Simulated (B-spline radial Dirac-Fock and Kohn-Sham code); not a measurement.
# At¹³⁺: scattering cross sections and density moments

System: the At¹³⁺ ion, [Xe] 4f14 5d4.

The run's input, task.json:

```json
{"items": [{
  "Z": 85,
  "q": 13,
  "cfg": [[1, 0, 2], [2, 0, 2], [2, 1, 6], [3, 0, 2], [3, 1, 6], [3, 2, 10], [4, 0, 2], [4, 1, 6], [4, 2, 10], [4, 3, 14], [5, 0, 2], [5, 1, 6], [5, 2, 4]],
  "A": 210,
  "rrms": 5.5391,
  "do": ["scatter"],
  "s": [0.0, 0.05, 0.1, 0.15, 0.2, 0.25, 0.3, 0.35, 0.4, 0.45, 0.5, 0.6, 0.7, 0.8, 0.9, 1.0, 1.1, 1.2, 1.4, 1.6, 1.8, 2.0, 2.5, 3.0, 3.5, 4.0, 5.0, 6.0],
  "pz": [0, 0.1, 0.2, 0.3, 0.4, 0.5, 0.6, 0.8, 1.0, 1.2, 1.4, 1.6, 1.8, 2.0, 2.5, 3.0, 4.0, 5.0, 7.0, 10.0, 15.0, 20.0, 30.0, 40.0, 60.0, 100.0],
  "hv_scatter": [1000, 2000, 8047.8, 17479.3, 20000, 30000, 50000, 100000]
}]}
```

Launch: `python xray_run.py task.json out`

The computed values come from an atomic code on a B-spline grid: Dirac-Fock densities.

```
Sum of ⟨r⟩                          : 26.77 bohr
Sum of ⟨r²⟩                         : 17.03 bohr²
Sum of ⟨1/r⟩                        : 676.58 per bohr
Langevin diamagnetic susceptibility : -13.5 × 10⁻⁶ cm³/mol
Lamb shielding (α²/3)Σ⟨1/r⟩         : 12010 ppm
```

Coherent scattering is the Thomson cross section weighted by f₀², without anomalous dispersion; incoherent scattering is Klein-Nishina weighted by S. The Lamb formula is the non-relativistic shielding expression. Electron correlation is left out. A dash stands where the photon energy is too low for the impulse approximation behind that column.

```
hν (keV)  coherent (b)  incoherent (b)  incoherent per electron (b)
       1          3410               –                            –
       2          3300          0.8837                       0.0123
  8.0478          2086           7.564                        0.105
 17.4793          1007           15.57                        0.216
      20         856.2           17.09                        0.237
      30         506.9           21.72                        0.302
      50         243.7           26.48                        0.368
     100         79.65           28.84                        0.401
```
